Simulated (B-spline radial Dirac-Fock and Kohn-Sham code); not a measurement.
6p3/2 photoionisation of Bh⁷⁺ near threshold

System: bohrium as Bh⁷⁺, configuration [Rn] 5f14 (predicted ground configuration). The computed 6p3/2 threshold is 127.7 eV; without correlation, outer thresholds are uncertain by 1 to 2 eV.

Level of theory: independent-particle photoionisation in a Dirac-Hartree-Slater potential with a Latter tail, all multipoles, thresholds from Dirac-Fock ΔSCF; a radial finite-basis atomic code. Interchannel coupling and autoionising resonances are not included, so magnitudes near threshold are approximate.

```
kinetic energy (eV)  σ (Mb)      β
                1.5   0.359   0.54
                2.3   0.353   0.52
                3.7   0.345   0.48
                5.7   0.332   0.43
                9.0   0.314   0.35
               14.0   0.291   0.24
               21.9   0.263   0.09
               34.2   0.219  -0.15
               53.5   0.176  -0.37
               83.7   0.137  -0.50
              130.9   0.102  -0.48
              204.6  0.0726  -0.32
              319.9  0.0492  -0.08
```

The cross section shows no minimum in this range. It is largest at the lowest energy, 0.359 Mb. β ranges from -0.51 (at 104.7 eV) to 0.54.
